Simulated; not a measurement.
In I, 49 electrons, occupied as [Kr] 4d9 5s2 5p1 5d1 (not the ground configuration).

Calculated with a radial shooting solver on a logarithmic mesh with Libxc functionals: Dirac Kohn-Sham, revPBE, spin-unpolarised, spherical densities, finite nucleus; open shells fill j = l - 1/2 first; Fermi nuclear charge, rms radius 4.6156 fm.

Energy parts (hartree):
part                        energy
total                  -5882.47369
kinetic                 6181.03726
electron-nucleus      -14256.78760
Hartree                 2352.93082
exchange-correlation    -159.65417

Orbitals (lengths in bohr, moments of r in powers of bohr; r(max) is where P^2 peaks):
| orbital | occ. | eigenvalue (hartree) | r(max) |
|---|---|---|---|
| 1s1/2 | 2 | -1019.704 | 0.01921 |
| 2s1/2 | 2 | -153.0032 | 0.1087 |
| 2p1/2 | 2 | -142.7009 | 0.08385 |
| 2p3/2 | 4 | -134.9525 | 0.08828 |
| 3s1/2 | 2 | -29.37613 | 0.3157 |
| 3p1/2 | 2 | -25.22060 | 0.3021 |
| 3p3/2 | 4 | -23.82048 | 0.3122 |
| 3d3/2 | 4 | -16.47791 | 0.2565 |
| 3d5/2 | 6 | -16.19101 | 0.2595 |
| 4s1/2 | 2 | -4.78817 | 0.7692 |
| 4p1/2 | 2 | -3.42537 | 0.7980 |
| 4p3/2 | 4 | -3.17797 | 0.8223 |
| 4d3/2 | 4 | -1.05678 | 0.9167 |
| 4d5/2 | 5 | -1.02323 | 0.9261 |
| 5s1/2 | 2 | -0.50150 | 2.042 |
| 5p1/2 | 1 | -0.25193 | 2.439 |
| 5p3/2 | 0 | -0.23323 | 2.530 |
| 5d3/2 | 1 | -0.02533 | 8.037 |
| 5d5/2 | 0 | -0.02508 | 8.101 |
| 6s1/2 | 0 | -0.06661 | 6.739 |
| 6p1/2 | 0 | -0.03692 | 8.901 |
| 6p3/2 | 0 | -0.03559 | 9.072 |

The highest occupied level is 5d3/2 at -0.689 eV. The configuration is held as typed, so some empty levels lie below it. Summed over all electrons, <r^2> = 140.2 bohr^2, which gives a Langevin (diamagnetic) susceptibility term of -111 x 10^-6 cm^3/mol. The density falls to 0.001 e/bohr^3 at r = 4.47 bohr. The electron density at the nucleus is 1.749e+05 e/bohr^3.

Timing: the run behind this took 0.2 s (wall time) on one thread (processor not recorded).
